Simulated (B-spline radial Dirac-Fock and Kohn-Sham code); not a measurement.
## X-ray scattering factor of Rn⁵⁸⁺

System: Rn⁵⁸⁺, configuration [Ar] 3d10.

Input of the calculation (task.json; shells as n, l, electrons):

```json
{"items": [{
  "Z": 86,
  "q": 58,
  "cfg": [[1, 0, 2], [2, 0, 2], [2, 1, 6], [3, 0, 2], [3, 1, 6], [3, 2, 10]],
  "A": 222,
  "rrms": 5.6915,
  "do": ["scatter"],
  "s": [0.0, 0.05, 0.1, 0.15, 0.2, 0.25, 0.3, 0.35, 0.4, 0.45, 0.5, 0.6, 0.7, 0.8, 0.9, 1.0, 1.1, 1.2, 1.4, 1.6, 1.8, 2.0, 2.5, 3.0, 3.5, 4.0, 5.0, 6.0],
  "pz": [0, 0.1, 0.14, 0.21, 0.3, 0.42, 0.61, 0.87, 1.3, 1.8, 2.6, 3.7, 5.3, 7.6, 11.0, 16.0, 22.0, 32.0, 46.0, 66.0, 95.0],
  "hv_scatter": [2000, 5000, 8047.8, 17479.3, 50000, 200000, 500000, 1000000]
}]}
```

Launch: `python xray_run.py task.json out`

The computed values come from a B-spline atomic structure program: Dirac-Fock densities. f₀ is the Fourier transform of the spherical electron density, S the Waller-Hartree incoherent function, and s = sin θ/λ.

```
s (Å⁻¹)      f₀       S
      0  28.000   0.000
   0.05  27.990   0.008
    0.1  27.962   0.032
   0.15  27.914   0.071
    0.2  27.848   0.127
   0.25  27.763   0.198
    0.3  27.660   0.284
   0.35  27.539   0.385
    0.4  27.399   0.500
   0.45  27.243   0.630
    0.5  27.069   0.774
    0.6  26.673   1.100
    0.7  26.214   1.475
    0.8  25.699   1.894
    0.9  25.131   2.352
      1  24.517   2.844
    1.1  23.861   3.365
    1.2  23.172   3.908
    1.4  21.713   5.043
    1.6  20.188   6.211
    1.8  18.643   7.380
      2  17.119   8.524
    2.5  13.608  11.170
      3  10.764  13.434
    3.5   8.665  15.332
      4   7.217  16.927
      5   5.598  19.442
      6   4.742  21.313
```

f₀ starts at the number of electrons, 28, and has fallen to half at s ≈ 2.44 Å⁻¹. The sum of ⟨r²⟩ over the electrons is 0.5168 bohr².
